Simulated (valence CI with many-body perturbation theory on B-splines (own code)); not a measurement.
# Questions on Th⁸⁵⁺

Level of theory: configuration interaction combined with many-body perturbation theory (CI+MBPT): three valence electrons over a frozen Dirac-Fock core [He], a basis of 11 s, 11 p, 9 d, 7 f, 5 g, 2 h, 1 i functions for each j, with the one-electron correlation potential Σ1, the two-electron term Σ2, the three-electron term Σ3, Breit, model QED; selected CI, second order for the rest (own B-spline code, finite nucleus).

No measured spectrum was set against this ion. As an estimate, large intervals hold to a few tenths of a per cent, small ones and those within an open d or f shell to about a per cent.

Levels are named by their leading jj configuration (3d3/2^4 stands for four electrons in 3d with j = 3/2), which in mixed levels can hold well under half, so a name can repeat and another be missing.

Rates and lifetimes use the calculated energies. Strong lines usually hold to 10 to 20 %, long lifetimes can be off by a factor of two.

What is the ground level?

(2s^2 2p1/2) J=1/2, composition 100 % 2s²2p ²P°, g = 0.585.

Among levels below 1698.4 Ry, which E1 lines absorb most strongly from the ground level?

to (2s^2 3d3/2) J=3/2 at 0.06757 nm, f = 0.504; to (2s 2p1/2 2p3/2) J=3/2 at 0.3031 nm, f = 0.251; to (2s 2p1/2 3p1/2) J=3/2 at 0.07099 nm, f = 0.188.

What is the ionisation energy?

29961 eV; NIST lists 29970 ± 220 eV (theoretical).

Where does the other parity begin?

At (2s 2p1/2^2) J=1/2, 28.5 Ry.

How well does LS coupling describe the low levels?

Among the lowest 20 levels the leading LS term, summed over configurations, holds 76 % on average. For single configurations the figures are 75 % in LS and 100 % in jj coupling. Terms mix most in the J = 1/2 level at 28.5 Ry, where the leading one holds 47 %.

Name the longest-lived excited levels whose lifetime is computed, and their main decay.

(2s 2p1/2 2p3/2) J=5/2 at 293.2 Ry lives 56.8 ps, mostly by E1 to (2s^2 2p3/2) J=3/2; (2s 2p1/2^2) J=1/2 at 28.5 Ry lives 22.4 ps, mostly by E1 to (2s^2 2p1/2) J=1/2.

What are the static dipole polarisabilities of the lowest levels?

(2s^2 2p1/2) J=1/2 5.40e-05 bohr³, of which the core gives 8.17e-08.

Time and hardware: the calculation behind this took 96 s of wall time on one thread of Arm Neoverse V2. The host was shared with other jobs, which can slow a run.
